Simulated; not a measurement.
Results of a calculation; reference values are marked as such.
Exchange energies: the exact (Fock) value of the Kohn-Sham orbitals and density-functional approximations, in hartree. Species: Kr [Kr]; Ac+ [Rn] 7s2. Level of theory: non-relativistic Kohn-Sham, exchange-only LDA, spin-polarised, spherical densities, point nucleus (a radial shooting solver on a logarithmic mesh with Libxc functionals). Every spin shell is full or empty, so the densities are truly spherical. Functionals are evaluated on that one density, not self-consistently.

functional        Kr       Ac+
exact       -93.6237  -408.014
LDA          -88.479   -393.07
PBE          -93.262   -406.51
PBEsol       -91.289   -400.85
revPBE       -93.432   -406.82
EV93         -93.614   -405.65
APBE         -94.047   -408.81
revTPSS      -92.890   -404.22
Tao-Mo       -93.022   -404.48

Of two timed runs behind this, the shorter needed 0.29 s of wall time and the longer 0.46 s, on one thread (processor not recorded).
